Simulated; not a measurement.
The numbers below are computed, except where a source is named.
Lr IV, 100 electrons, occupied as [Rn] 5f14 (the NIST ground configuration).

Code: a radial shooting solver on a logarithmic mesh with Libxc functionals. Model: Dirac Kohn-Sham, BLYP, spin-unpolarised, spherical densities, point nucleus.

Energy parts (eV):
| part | energy |
|---|---|
| total | -1028196.93 |
| kinetic | 1367560.58 |
| electron-nucleus | -2753377.52 |
| Hartree | 373847.97 |
| exchange-correlation | -16227.95 |

Orbitals (lengths in bohr, moments of r in powers of bohr; <r^-3> diverges for s and p1/2; r(90%) holds 90 % of the orbital's charge):
orbital  occ.  eigenvalue (eV)  <r^-3>  r(90%)
1s1/2       2        -153885.3       -  0.0214
2s1/2       2        -30081.14       -  0.0750
2p1/2       2        -29082.91       -  0.0643
2p3/2       4        -22235.05   53710  0.0801
3s1/2       2        -7871.423       -   0.183
3p1/2       2        -7423.066       -   0.175
3p3/2       4        -5798.770   14020   0.204
3d3/2       4        -5132.383    2523   0.181
3d5/2       6        -4828.882    1800   0.189
4s1/2       2        -2149.369       -   0.380
4p1/2       2        -1941.967       -   0.380
4p3/2       4        -1495.184    3934   0.435
4d3/2       4        -1179.747   681.1   0.436
4d5/2       6        -1102.160   470.7   0.451
4f5/2       6        -686.4654   123.8   0.440
4f7/2       8        -664.5371   113.9   0.447
5s1/2       2        -522.2772       -   0.754
5p1/2       2        -435.5882       -   0.781
5p3/2       4        -316.7740    1038   0.899
5d3/2       4        -193.0093   155.7   0.996
5d5/2       6        -175.6855   105.2    1.04
6s1/2       2         -96.1634       -    1.67
6p1/2       2         -69.8305       -    1.87
6p3/2       4         -51.0725   150.6    2.26
5f5/2       6         -38.4406   15.87    1.54
5f7/2       8         -35.7735   14.08    1.60
7s1/2       0         -25.8616       -    4.00
6d3/2       0         -24.4920   11.15    3.33
6d5/2       0         -23.2910   7.207    3.48

The highest occupied level is 5f7/2 at -35.774 eV. Summed over all electrons, <r^2> = 46.70 bohr^2, which gives a Langevin (diamagnetic) susceptibility term of -37 x 10^-6 cm^3/mol.

The calculation behind this took 0.3 s on one thread (processor not recorded).
